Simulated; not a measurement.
Cn, 112 electrons, occupied as [Rn] 5f14 6d10 7s1.75 7p0.25 (fractional occupations, a model configuration). Calculated with a radial shooting solver on a logarithmic mesh with Libxc functionals: Dirac Kohn-Sham, PBE, spin-unpolarised, spherical densities, point nucleus; open shells fill j = l - 1/2 first.

Spin-orbit splittings of the eigenvalues, e(l+1/2) - e(l-1/2), with zeta = 2 splitting/(2l+1) and mean radii in bohr:

shell	occ.	splitting (eV)	zeta (eV)	<r> j=l-1/2	<r> j=l+1/2
2p	6	10910	7272	0.03114	0.04462
3p	6	2638	1759	0.09848	0.1225
3d	10	447.3	178.9	0.1044	0.1109
4p	6	751.2	500.8	0.2243	0.2682
4d	10	120.3	48.14	0.2596	0.2711
4f	14	35.38	10.11	0.2504	0.2558
5p	6	214.6	143.0	0.4606	0.5468
5d	10	30.12	12.05	0.5785	0.6042
5f	14	6.306	1.802	0.7034	0.7204
6p	6	44.14	29.43	0.9929	1.233
6d	10	3.177	1.271	1.664	1.822
7p	0.25	2.169	1.446	3.320	5.323

The calculation behind this needed 0.23 s of wall time on one thread (processor not recorded).
